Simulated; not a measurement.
Input (SVWN5/def2-TZVP):

Input:
```yaml
crystal:
  periodic: [false, false, false]
  atoms:
    - {symbol: Rh, position_ang: [-0.00000000, -0.00000000, -0.16824223]}
    - {symbol: B, position_ang: [0.00000000, 0.00000000, 1.51418011]}
basis:
  gaussian:
    orbitals: def2-TZVP
hamiltonian:
  xc: {name: SVWN5}
relax: {f_tol: 0.003, max_steps: 100}
```

End of the output:

```
mean field -3670.17846868 eV, -134.8765709878 hartree, gradient 2.3e-5 eV, S^2 0.000000; 0 other end points of the search recorded, 0 dependent functions left out
the calculation of the forces begins
reference -3670.17850101 eV, -134.8765721757 hartree; 11, 11 occupied and 60, 60 virtual orbitals, 523 factors
relax step   3: F+E_penalty+E_count = -3670.17846868 eV  Δ(F+E_penalty+E_count) = -2.328e-4 eV  max|allowed force component| = 1.560e-3 eV/Å  Δτ_max = 0.0018 Å  (29 SCF iters, accepted)
integrals: 0.01 GiB planned
523 factors; their error is unknown
mean field: 0.13 GiB planned
mean field evaluation 64: about -3670.1785 eV, gradient 1.2e-3 eV
mean field -3670.17846868 eV, -134.8765709878 hartree, gradient 2.2e-5 eV, S^2 0.000000; 2 other end points of the search recorded, 0 dependent functions left out
the calculation of the forces begins
reference -3670.17850101 eV, -134.8765721757 hartree; 11, 11 occupied and 60, 60 virtual orbitals, 523 factors
Total energy: -3670.17850101 eV, -134.8765721757 hartree
Atom 0 at    -0.000000    -0.000000    -0.164341 Å, force     0.000000    -0.000000    -0.001560 eV/Å
Atom 1 at     0.000000     0.000000     1.510279 Å, force    -0.000000     0.000000     0.001560 eV/Å
Dipole moment:     0.000000     0.000000    -0.576804 e Å
```
